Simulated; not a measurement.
Es+, 98 electrons, occupied as [Xe] 4f14 5d10 5f11 6s1.5 6p6 7s1.5 (fractional occupations, a model configuration).

Method: Dirac Kohn-Sham, OLYP, spin-unpolarised, spherical densities, finite nucleus; open shells fill j = l - 1/2 first; Fermi nuclear charge, rms radius 5.85 fm (estimated from 0.836 A^(1/3) + 0.57 fm); computed with a radial shooting solver on a logarithmic mesh with Libxc functionals.

Energy parts (eV):
total: -924614.00
kinetic: 1181514.64
electron-nucleus: -2431595.48
Hartree: 340719.73
exchange-correlation: -15252.88

Orbitals (lengths in bohr, moments of r in powers of bohr; r(max) is where P^2 peaks; r(90%) holds 90 % of the orbital's charge):
1s1/2: occ. 2; eigenvalue (eV) -138583.7; r(max) 0.007068; <1/r> 140.5; r(90%) 0.0228; <r^4> 1.316e-07; small-component weight 1.51e-01
2s1/2: occ. 2; eigenvalue (eV) -26650.09; r(max) 0.04326; <1/r> 36.18; r(90%) 0.0801; <r^4> 0.00001713; small-component weight 3.62e-02
2p1/2: occ. 2; eigenvalue (eV) -25803.76; r(max) 0.03013; <1/r> 36.23; r(90%) 0.0689; <r^4> 9.523e-06; small-component weight 3.65e-02
2p3/2: occ. 4; eigenvalue (eV) -20256.33; r(max) 0.04002; <1/r> 24.82; r(90%) 0.0838; <r^4> 0.00002059; small-component weight 2.98e-02
3s1/2: occ. 2; eigenvalue (eV) -6889.440; r(max) 0.1226; <1/r> 13.04; r(90%) 0.195; <r^4> 0.0006079; small-component weight 1.26e-02
3p1/2: occ. 2; eigenvalue (eV) -6493.988; r(max) 0.1129; <1/r> 12.97; r(90%) 0.187; <r^4> 0.0005065; small-component weight 1.26e-02
3p3/2: occ. 4; eigenvalue (eV) -5191.026; r(max) 0.1323; <1/r> 9.941; r(90%) 0.214; <r^4> 0.0008860; small-component weight 1.06e-02
3d3/2: occ. 4; eigenvalue (eV) -4566.881; r(max) 0.1011; <1/r> 9.848; r(90%) 0.191; <r^4> 0.0005493; small-component weight 1.05e-02
3d5/2: occ. 6; eigenvalue (eV) -4314.264; r(max) 0.1061; <1/r> 9.287; r(90%) 0.198; <r^4> 0.0006411; small-component weight 1.00e-02
4s1/2: occ. 2; eigenvalue (eV) -1833.802; r(max) 0.2719; <1/r> 5.600; r(90%) 0.407; <r^4> 0.01189; small-component weight 4.70e-03
4p1/2: occ. 2; eigenvalue (eV) -1649.761; r(max) 0.2670; <1/r> 5.497; r(90%) 0.407; <r^4> 0.01184; small-component weight 4.61e-03
4p3/2: occ. 4; eigenvalue (eV) -1297.357; r(max) 0.3039; <1/r> 4.457; r(90%) 0.461; <r^4> 0.01945; small-component weight 3.85e-03
4d3/2: occ. 4; eigenvalue (eV) -1005.935; r(max) 0.2905; <1/r> 4.285; r(90%) 0.463; <r^4> 0.01951; small-component weight 3.63e-03
4d5/2: occ. 6; eigenvalue (eV) -942.9343; r(max) 0.3007; <1/r> 4.087; r(90%) 0.478; <r^4> 0.02225; small-component weight 3.46e-03
4f5/2: occ. 6; eigenvalue (eV) -558.5191; r(max) 0.2512; <1/r> 3.847; r(90%) 0.472; <r^4> 0.02096; small-component weight 3.11e-03
4f7/2: occ. 8; eigenvalue (eV) -541.1123; r(max) 0.2556; <1/r> 3.773; r(90%) 0.480; <r^4> 0.02231; small-component weight 3.04e-03
5s1/2: occ. 2; eigenvalue (eV) -425.8684; r(max) 0.5541; <1/r> 2.539; r(90%) 0.816; <r^4> 0.1957; small-component weight 1.62e-03
5p1/2: occ. 2; eigenvalue (eV) -350.1206; r(max) 0.5655; <1/r> 2.428; r(90%) 0.847; <r^4> 0.2265; small-component weight 1.52e-03
5p3/2: occ. 4; eigenvalue (eV) -259.5769; r(max) 0.6393; <1/r> 2.030; r(90%) 0.962; <r^4> 0.3779; small-component weight 1.23e-03
5d3/2: occ. 4; eigenvalue (eV) -148.5181; r(max) 0.6780; <1/r> 1.811; r(90%) 1.08; <r^4> 0.5885; small-component weight 1.02e-03
5d5/2: occ. 6; eigenvalue (eV) -135.0838; r(max) 0.7012; <1/r> 1.731; r(90%) 1.12; <r^4> 0.6844; small-component weight 9.54e-04
5f5/2: occ. 6; eigenvalue (eV) -14.7434; r(max) 0.8380; <1/r> 1.208; r(90%) 1.78; <r^4> 5.089; small-component weight 5.01e-04
5f7/2: occ. 5; eigenvalue (eV) -12.9094; r(max) 0.8558; <1/r> 1.169; r(90%) 1.85; <r^4> 6.163; small-component weight 4.74e-04
6s1/2: occ. 1.5; eigenvalue (eV) -66.9389; r(max) 1.164; <1/r> 1.057; r(90%) 1.81; <r^4> 4.757; small-component weight 3.92e-04
6p1/2: occ. 2; eigenvalue (eV) -44.3806; r(max) 1.261; <1/r> 0.9390; r(90%) 2.04; <r^4> 7.634; small-component weight 3.15e-04
6p3/2: occ. 4; eigenvalue (eV) -30.1858; r(max) 1.473; <1/r> 0.7669; r(90%) 2.44; <r^4> 15.56; small-component weight 2.21e-04
6d3/2: occ. 0; eigenvalue (eV) -7.5711; r(max) 2.044; <1/r> 0.4734; r(90%) 4.31; <r^4> 152.5; small-component weight 8.10e-05
6d5/2: occ. 0; eigenvalue (eV) -6.8384; r(max) 2.179; <1/r> 0.4387; r(90%) 4.67; <r^4> 207.4; small-component weight 6.91e-05
7s1/2: occ. 1.5; eigenvalue (eV) -9.7781; r(max) 3.008; <1/r> 0.3611; r(90%) 5.10; <r^4> 288.0; small-component weight 4.93e-05
7p1/2: occ. 0; eigenvalue (eV) -6.2016; r(max) 3.729; <1/r> 0.2792; r(90%) 6.60; <r^4> 785.1; small-component weight 2.84e-05
7p3/2: occ. 0; eigenvalue (eV) -5.1561; r(max) 4.516; <1/r> 0.2343; r(90%) 7.63; <r^4> 1415; small-component weight 2.04e-05

The highest occupied level is 7s1/2 at -9.778 eV. The electron density at the nucleus is 1.121e+07 e/bohr^3.

Cost: the calculation behind this took 0.31 s of wall time on one thread of Arm Neoverse N1. The host was shared with other jobs, which can slow a run.
